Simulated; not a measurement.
Z-matrix (Å, degrees):
```
C
O 1 1.399
H 1 1.100 2 111.0
H 1 1.091 2 107.6 3 119.9
H 1 1.099 2 111.7 3 -120.6
C 2 1.396 1 112.6 3 59.0
Al 6 1.940 2 130.7 1 -91.1
C 6 1.547 2 114.9 1 -169.2
H 6 1.100 2 111.6 1 63.2
H 7 1.577 6 162.1 2 69.9
H 8 1.087 6 118.0 2 -103.0
H 8 1.097 6 110.0 2 24.4
```

The species carries charge 0 and has multiplicity 1.

Task: List the ωB97M-V/def2-TZVPP orbital energies in eV. (Estimate.)

Result: The calculation gave: Occupied: -1532.08, -525.94, -282.27, -282.21, -280.65, -116.73, -76.41, -76.21, -76.17, -31.55, -23.59, -21.30, -18.61, -16.03, -15.65, -15.00, -14.19, -12.93, -12.56, -11.76, -10.48, -9.68, -7.71. Lowest empty: 0.15, 1.33, 1.79, 3.36, 3.45, 4.04, 4.23, 4.75.

Wall-clock time of a run on this molecule (12 atoms): wB97M-V/def2-TZVPP single point, 4.2 s. It ran on 4 threads of AMD EPYC 9R45. The host was shared, and the program was a development build.
